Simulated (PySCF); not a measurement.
H4OSi2, SMILES [SiH3][Si]O (connectivity only; charge and spin as stated), neutral, multiplicity 1. Atoms are numbered in the order given.

```xyz
7

Si    -0.7228    -0.8645     0.0000
O      0.7683    -1.6315     0.0000
H      1.5711    -1.0802     0.0000
Si     0.1060     1.4512     0.0000
H      1.6156     1.4711     0.0000
H     -0.3490     2.2242    -1.2055
H     -0.3490     2.2242     1.2055
```

Coordinates come from a PBE-D3(BJ)/def2-TZVP optimisation. The values are those of a single conformer.

Level of theory: PySCF with HF/def2-TZVPD.

ESP charges are fitted to the potential on shells at 1.4 to 2.0 van der Waals radii. Atomic charges (e):

```csv
atom,IAO,meta-Löwdin,ESP fit
Si1,0.56,0.52,-0.01
O2,-0.82,-0.76,-0.45
H3,…,0.35,0.36
Si4,…,0.28,0.68
H5,…,-0.14,-0.20
H6,…,-0.12,-0.19
H7,…,-0.12,-0.19
```

Problem. Fill in the missing entries. (An estimate is asked for; the answer gives what the named calculation found.)

Solution. 
- H3, IAO: 0.37
- Si4, IAO: 0.37
- H5, IAO: -0.17
- H6, IAO: -0.15
- H7, IAO: -0.15
